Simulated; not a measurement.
Reactions of C₂H₈GaNO, SMILES `C[O][Ga]([CH3])[NH2]`.

Isolated molecules relaxed with PBE0-D4/def2-TZVP; ΔE leaves out vibrations. CBS: MP2 limit from def2 TZ/QZ plus the TZ coupled-cluster correction, frozen cores. This one scheme is used for every species. Triplets are unrestricted, without spin–orbit coupling. For Br, Ga outer-core shells are correlated without core-valence functions, which leaves a few kJ/mol of doubt a bond. Scalar relativity is left out up to krypton. One conformer a species, not always the lowest.

| reaction | HF/CBS(def2) (kJ/mol) |
| --- | --- |
| `C[O][Ga]([CH3])[NH2]` + H₂S → `C[O][Ga]([CH3])[SH]` + NH₃ | -51 |
| `C[O][Ga]([CH3])[NH2]` + H–F → `C[O][Ga]([NH2])[F]` + CH₄ | -123 |
| `C[O][Ga]([CH3])[NH2]` + `CF` → `[CH3][Ga]([NH2])[CH2]F` + CH₃OH | 102 |
| `C[O][Ga]([CH3])[NH2]` + CH₄ → `[CH3][Ga]([CH3])[NH2]` + CH₃OH | 85 |
| `C[O][Ga]([CH3])[NH2]` + `CBN` → `C[O][GaH][CH3]` + `NBCN` | 138 |
| `C[O][Ga]([CH3])[NH2]` → `[CH2]` (triplet) + `[CH3][Ga]([NH2])[OH]` | 238 |
| `C[O][Ga]([CH3])[NH2]` → `[CH3][GaH][NH2]` + `C=O` | 141 |
| `C[O][Ga]([CH3])[NH2]` + H₂O → `[CH3][Ga]([NH2])[OH]` + CH₃OH | -8 |
| `C[O][Ga]([CH3])[NH2]` + `OB(F)Br` → `[CH3][Ga]([NH2])[OH]` + `COB(F)Br` | -6 |
| `C[O][Ga]([CH3])[NH2]` + H₂ → `C[O][GaH][CH3]` + NH₃ | 9 |

(1) Give the CCSD(T)/CBS values in the same order. (An estimate is asked.)

Largest T1 diagnostic: 0.015, for `C=O`.

## Answers

(1) The program gave: -53, -86, 87, 73, 145, 374, 167, 0, -9, 28 kJ/mol.

Wall-clock times of runs on species here (2 to 13 atoms): PBE0-D4/def2-TZVP relaxation (22 runs), 0.15 to 72 s each on 2 to 4 threads, plus one NVIDIA H100 GPU for 3 of the runs; PBE0-D4/def2-TZVP vibrational analysis (20 runs), 0.15 s to 3.4 min each on 2 to 4 threads, plus one NVIDIA H100 GPU for 2 of the runs. They ran on various AMD EPYC, Arm Neoverse and Intel Xeon processors (where recorded). Some hosts and some GPUs were shared with other jobs. The program was a development build.
